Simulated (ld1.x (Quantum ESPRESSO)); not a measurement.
# Cutoff test, technetium, TM

```json
{
 "Element": "Tc (Z = 43)",
 "Generator": "ld1.x (Quantum ESPRESSO) 7.5",
 "Type": "norm-conserving Troullier–Martins (Kleinman–Bylander form)",
 "Functional": "PBE",
 "Relativity": "fully relativistic",
 "Frozen core": "[Ar] 3d10 4s2",
 "Valence charge": "13",
 "Reference configuration": "4p6 4d5 5s0.5 5p0 (charge +1.5)",
 "Partial waves": "5s (bound): rc 2.10 bohr; 4d (bound): rc 2.10 bohr; 4p (bound): rc 1.70 bohr",
 "Local potential": "the p channel",
 "Core correction": "Bessel-smoothed model core inside 1.70 bohr"
}
```

Open shells are filled in proportion to 2j + 1 (rel_dist='average').

The pseudo-atom Hamiltonian at the reference potential is diagonalised in spherical Bessel functions j_l(qr) that vanish at 20 bohr, with q² up to the cutoff. All-electron valence levels (Ry): 5s -1.0897, 4d3/2 -1.3501, 4d5/2 -1.3279, 4p1/2 -4.3457, 5p1/2 -0.7420, 4p3/2 -4.1293, 5p3/2 -0.7222.

Q: How do the lowest levels (Ry) of each channel move with the cutoff, and are there ghosts?

A:

```tsv
cutoff (Ry)	s #1	s #2	s #3	d3/2 #1	d3/2 #2	d5/2 #1	d5/2 #2	p1/2 #1	p1/2 #2	p3/2 #1	p3/2 #2	f #1	f #2	Σ f·Δε (mRy)
8	-1.6948	-1.0028	-0.3692	-0.7787	-0.2609	-0.7773	-0.2607	-3.3512	-0.6185	-3.3512	-0.6185	-0.1723	-0.0717	7929.0
12	-2.8777	-1.0757	-0.3722	-0.9790	-0.2908	-0.9740	-0.2902	-3.9013	-0.6847	-3.9013	-0.6847	-0.1726	-0.0722	3601.2
18	-3.3831	-1.0873	-0.3731	-1.1934	-0.3157	-1.1808	-0.3145	-4.1580	-0.7276	-4.1580	-0.7276	-0.1729	-0.0726	1005.6
25	-3.4225	-1.0876	-0.3733	-1.2942	-0.3264	-1.2762	-0.3248	-4.1966	-0.7397	-4.1966	-0.7397	-0.1730	-0.0727	285.9
40	-3.4285	-1.0893	-0.3738	-1.3492	-0.3325	-1.3272	-0.3307	-4.1984	-0.7410	-4.1984	-0.7410	-0.1730	-0.0727	12.1
50	-3.4289	-1.0895	-0.3739	-1.3499	-0.3326	-1.3278	-0.3308	-4.1995	-0.7411	-4.1995	-0.7411	-0.1730	-0.0727	1.9
60	-3.4289	-1.0896	-0.3739	-1.3500	-0.3326	-1.3278	-0.3308	-4.1997	-0.7412	-4.1997	-0.7412	-0.1730	-0.0727	0.6
80	-3.4290	-1.0897	-0.3739	-1.3500	-0.3327	-1.3279	-0.3308	-4.1997	-0.7412	-4.1997	-0.7412	-0.1730	-0.0727	0.2
400	-3.4291	-1.0897	-0.3740	-1.3500	-0.3327	-1.3279	-0.3308	-4.1997	-0.7412	-4.1997	-0.7412	-0.1730	-0.0727	0.0
```

Result: ghost state, extra bound levels that the all-electron valence spectrum of the same l lacks: s at -46.7 eV (a true bound ghost makes a file unfit for plane-wave use); 10 mRy is reached at 45 Ry and 1 mRy at 60 Ry.

Note: ghost state, extra bound levels that the all-electron valence spectrum of the same l lacks: s at -46.7 eV. A true bound ghost makes a file unfit for plane-wave use. The potential misses its own reference levels by up to 2.0 eV, so it is not fit for use.

Timing: the calculation behind this took 1.5 s on one thread (processor not recorded).
